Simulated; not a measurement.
## Abstraction of H: C2H7N + SnH(CH3)(SiH3) → C2H6N + SnH2(CH3)(SiH3)

Species: C2H7N `CNC`, singlet; SnH(CH3)(SiH3), doublet; C2H6N `C[N]C`, doublet; SnH2(CH3)(SiH3), singlet. A radical takes H: the energy is the difference in strength between the N–H bond broken and the Sn–H bond made.

Shapes, held fixed at every level: PBE0-D4/def2-TZVP. Programs: an electronic-structure code. The zero-point and thermal change to 298 K, harmonic and unscaled (PBE0-D4/def2-TZVP), is -18.3 kJ/mol.

| level | kind | ΔH(298 K) (kJ/mol) | less CCSD(T)/def2-TZVPP | core time (sum over the molecules) |
| --- | --- | --- | --- | --- |
| HF/def2-SVP | Hartree–Fock | +46.4 | -28.4 | – |
| SPW92/def2-TZVPP | LDA | +92.1 | +17.3 | 17 s |
| B3LYP-D4/def2-TZVPP | global hybrid | +72.4 | -2.4 | 54 s |
| BHLYP-D4/def2-TZVPP | global hybrid | +64.6 | -10.2 | 47 s |
| PBE0-D4/def2-TZVPP | global hybrid | +75.4 | +0.6 | 44 s |
| B2PLYP/def2-TZVPP | double hybrid | +77.0 | +2.2 | 73 s |
| CCSD(T)/def2-SVP | coupled cluster or CI | +80.3 | +5.5 | 73 s |
| CCSD(T)/def2-TZVPP | coupled cluster or CI | +74.8 | 0.0 | 35 min |

The highest level, CCSD(T)/def2-TZVPP, gives ΔH(298 K) = +74.8 kJ/mol; the levels span +46.4 to +92.1. The column of differences is taken from that level and isn't an error. No measured value is set beside it here. Open shells run unrestricted. For atoms past krypton def2 sets carry core potentials with scalar relativity. Outer-core shells of Sn are correlated, in sets that cover them unevenly. Core time is wall time times threads, on shared x86 and Arm servers, and rough.

Time and hardware: 32 timed runs behind this (inputs of 9 to 11 atoms) took 0.9 s to 6 min of wall time each (median 3.6 s), on 2 to 4 threads (processor not recorded). Of these: PBE0-D4/def2-TZVPP single point (4 runs), 1.8 to 6.5 s each; PBE0-D4/def2-TZVP vibrational analysis (4 runs), 62 s to 2.2 min each. The times give a sense of scale, and aren't a controlled comparison. The program was a development build.
